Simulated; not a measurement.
trans-PdI2(PEt3)2 (C₁₂H₃₀I₂P₂Pd), 47 atoms. Hardware: 4 threads of AMD EPYC 7R13 on a shared host and a share (37 GiB) of an NVIDIA H100 80GB HBM3.

In the def2 sets I, Pd take a core potential; there is no spin–orbit coupling. Correlated methods freeze 30 core orbitals; core or outer-core shells of I, Pd are correlated, in sets that lack core-valence functions. Single mean-field runs in def2-SVP, def2-TZVP are fitted with def2-universal-jkfit.

**Question.** How many basis functions does each of these runs have, and roughly what does it cost? B97M-V/def2-TZVP, charge 0 singlet, energy, from earlier orbitals; PBE-D4/def2-SVP, charge 0 singlet, energy, from earlier orbitals; PBE-D4/def2-TZVP, charge 0 singlet, energy and forces, from earlier orbitals; PBE-D4/def2-SVP, charge 0 singlet, relaxation, 13 steps; PBE0-D4/def2-SVP, charge 0 singlet, energy, from earlier orbitals; PBE0-D4/def2-TZVP, charge 0 singlet, energy, from earlier orbitals; MP2/def2-TZVP, charge 0 singlet, energy, from earlier orbitals; r2SCAN-D4/def2-TZVP, charge 0 singlet, energy, from earlier orbitals.

**Answer.** Other jobs shared the machine, so times can vary by a factor of up to 3.

| run | functions | fitting or Cholesky vectors | wall time | peak host memory (GiB) |
| --- | --- | --- | --- | --- |
| PBE-D4/def2-SVP, charge 0 singlet, energy, from earlier orbitals | 437 | 2387 | 5.5 s | 0.84 |
| PBE0-D4/def2-SVP, charge 0 singlet, energy, from earlier orbitals | 437 | 2387 | 6.5 s | 0.84 |
| r2SCAN-D4/def2-TZVP, charge 0 singlet, energy, from earlier orbitals | 766 | 2387 | 7 s | 1.1 |
| PBE0-D4/def2-TZVP, charge 0 singlet, energy, from earlier orbitals | 766 | 2387 | 8 s | 1.1 |
| PBE-D4/def2-TZVP, charge 0 singlet, energy and forces, from earlier orbitals | 766 | 2387 | 9 s | 1.1 |
| B97M-V/def2-TZVP, charge 0 singlet, energy, from earlier orbitals | 766 | 2387 | 11 s | 1.4 |
| MP2/def2-TZVP, charge 0 singlet, energy, from earlier orbitals | 766 | 5647 | 15 s | 1.4 |
| PBE-D4/def2-SVP, charge 0 singlet, relaxation, 13 steps | 437 | 2387 | 48 s | 0.89 |
